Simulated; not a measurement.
Consider the cleavage of the Si–Si bond: `[SiH3][SiH2][GaH2]` + `C#CO` → `C#CO[SiH3]` + `[SiH3][GaH2]`.

Program: an electronic-structure code. Geometries: PBE0-D4/def2-TZVP. ΔE: electronic, gas phase. CCSD(T)/CBS is the MP2 limit (def2-TZVPP, def2-QZVPP) plus CCSD(T) − MP2 in def2-TZVPP, frozen cores. This one scheme is used for every species. DFT in def2-TZVPP. For Ga outer-core shells are correlated without core-valence functions, which leaves a few kJ/mol of doubt a bond. Scalar relativity is left out up to krypton. One conformer a species, not always the lowest.

```json
{"level": "revPBE-D4", "ΔE (eV)": "-0.56"}
{"level": "r2SCAN", "ΔE (eV)": "-0.73"}
{"level": "r2SCANh", "ΔE (eV)": "-0.74"}
{"level": "CCSD(T)/def2-SVP", "ΔE (eV)": "-0.72"}
```

**Question.** What does CCSD(T)/CBS give? (Best estimate.)

**Answer.** The calculation gave: -0.81 eV. The listed levels differ from it by 0.25, 0.08, 0.07, 0.09 eV.

Largest T1 diagnostic among the species: 0.014.

At CCSD(T), def2-SVP lies +0.08 eV from the extrapolated value and def2-TZVPP −0.00 eV. From PBE to PBE0 (25 % exact exchange), in def2-TZVPP and without D4, ΔE moves by −0.06 eV.

CCSD(T)/CBS has its own doubt, a few kJ/mol and more with outer-core shells, so smaller differences from it don't rank the levels.

Wall times of runs on species here (5 to 10 atoms): revPBE-D4/def2-TZVPP single point (4 runs), 0.4 to 3.1 s each; PBE0-D4/def2-TZVP vibrational analysis (4 runs), 10 s to 3.1 min each. They ran on 2 to 4 threads of Arm Neoverse V2 (where recorded). Some hosts were shared, and the program was a development build.
